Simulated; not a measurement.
C2H8N2Si can be A, `C1NC[SiH2]N1`, or B, `C=N[SiH2]NC`.

Computed with an electronic-structure code on PBE0-D4/def2-TZVP structures; ΔE is electronic, products minus reactants. CBS: MP2 limit from def2 TZ/QZ plus the TZ coupled-cluster correction, frozen cores. Functionals use def2-TZVPP. B3LYP here is the variant with VWN-RPA as its local correlation; programs differ in this. Each species was taken in one conformer, which may not be the lowest.

A:

```xyz
13

C    -0.097   -0.903   -0.979
N    -0.418   -1.104    0.428
C     0.294   -0.129    1.251
Si   -0.003    1.428    0.231
N    -0.139    0.524   -1.228
H    -0.832   -1.432   -1.595
H     0.903   -1.304   -1.232
H    -0.211   -2.055    0.709
H     1.376   -0.324    1.350
H    -0.135   -0.090    2.254
H     1.136    2.389    0.256
H    -1.228    2.193    0.602
H    -0.645    0.807   -2.047
```

B:

Z-matrix (Å, degrees):
```
Si
N 1 1.752
N 1 1.705 2 113.6
H 1 1.495 2 108.4 3 -120.0
H 1 1.482 2 106.6 3 118.7
C 2 1.257 1 122.5 3 119.3
C 3 1.447 1 123.5 2 -70.0
H 3 1.008 1 118.0 2 83.7
H 6 1.097 2 120.7 1 -179.4
H 6 1.104 2 124.0 1 0.6
H 7 1.094 3 111.0 1 -149.9
H 7 1.093 3 109.4 1 -32.0
H 7 1.097 3 113.5 1 88.0
```

Problem. Which is lower in electronic energy at CCSD(T)/CBS, and by how much? (Estimate.)

Solution. The program gave: B, by 5.0 kcal/mol.

Problem. Give E(B) − E(A) in kcal/mol with CCSD(T)/def2-TZVPP, ωB97M-V, PBE0-D4, B3LYP-D4, B3LYP, MP2/def2-TZVPP, B2PLYP. (Best estimate.)

Solution. The calculation gave: CCSD(T)/def2-TZVPP -5.6, ωB97M-V -3.9, PBE0-D4 -0.3, B3LYP-D4 -7.6, B3LYP -8.9, MP2/def2-TZVPP -4.1, B2PLYP -7.7. None reverses the order clearly.

Largest T1 diagnostic: 0.012.

The D4 term adds +1.3 kcal/mol with B3LYP and +0.6 kcal/mol with PBE0; it sums over pairs of atoms, weighted by their polarisabilities, and B3LYP, whose exchange is more repulsive, gets the larger term. From PBE to PBE0 (25 % exact exchange), in def2-TZVPP and without D4, E(B) − E(A) moves by +2.5 kcal/mol.

Wall-clock times of runs on species here (13 atoms): PBE0-D4/def2-TZVPP single point (2 runs), 2.6 to 3.5 s each; B3LYP-D4/def2-TZVPP single point (2 runs), 4.4 to 5.5 s each; wB97M-V/def2-TZVPP single point (2 runs), 11 to 13 s each; PBE0-D4/def2-TZVP relaxation (2 runs), 29 to 37 s each; CCSD(T)/def2-TZVPP single point (2 runs), 3.1 to 3.8 min each; PBE0-D4/def2-TZVP vibrational analysis, 3.6 min. They ran on 4 threads of Arm Neoverse V1 or Arm Neoverse V2 (where recorded). Some hosts were shared with other jobs. The program was a development build.
